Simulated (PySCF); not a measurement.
C₃H₅N₂ (SMILES c1c[nH+]c[nH]1), charge +1, singlet, geometry from GFN2-xTB. Base run: DF-B3LYP/cc-pVDZ run with PySCF.

The PySCF input:
```python
from pyscf import gto, scf, dft

mol = gto.Mole()
mol.atom = '''
    C     0.079469   -1.164788    0.150225
    C    -1.064919   -0.482999   -0.135177
    N    -0.726419    0.833101   -0.227882
    C     0.576465    0.963916   -0.008803
    N     1.079457   -0.242781    0.222491
    H     0.239897   -2.213295    0.301442
    H    -2.065716   -0.839686   -0.273562
    H    -1.369872    1.588098   -0.431726
    H     1.127680    1.885611   -0.017220
    H     2.050660   -0.449742    0.421330
'''
mol.basis = 'cc-pvdz'
mol.charge = 1
mol.spin = 0
mol.verbose = 4
mol.build()

mf = dft.RKS(mol)
mf.xc = 'b3lyp'
mf = mf.density_fit(auxbasis='def2-universal-jkfit')
mf.kernel()
mf.analyze()
```

The base run was repeated with changes; each row names its change, and settings that it needs were set with it.

| change | basis functions | E (Eh) | HOMO (eV) | HOMO-LUMO gap (eV) | core-seconds (rough) |
|---|---|---|---|---|---|
| base | 95 | -226.60750 | -12.54 | 6.77 | 10 |
| basis = STO-3G | 30 | -223.75631 | -11.91 | 7.48 | 4 |
| basis = 3-21G | 55 | -225.34694 | -12.63 | 7.00 | 5 |
| basis = 6-31G | 55 | -226.52681 | -12.59 | 6.82 | 6 |
| basis = LANL2DZ | 55 | -226.55268 | -12.70 | 6.79 | 7 |
| basis = def2-SV(P) | 80 | -226.41308 | -12.65 | 6.80 | 8 |
| basis = pcseg-1 | 95 | -226.54976 | -12.72 | 6.75 | 8 |
| basis = 6-311G** | 120 | -226.65244 | -12.60 | 6.73 | 10 |
| basis = 6-311++G** | 145 | -226.65383 | -12.63 | 6.65 | 10 |
| basis = aug-cc-pVDZ | 160 | -226.61979 | -12.62 | 6.66 | 10 |
| basis = 6-311+G(2d,p) | 165 | -226.65865 | -12.62 | 6.65 | 10 |
| basis = pcseg-2 | 220 | -226.68247 | -12.63 | 6.67 | 20 |
| basis = pc-2 | 220 | -226.68781 | -12.63 | 6.67 | 20 |

Totals compare only among sets that treat the same electrons; sets with core potentials leave the core out.
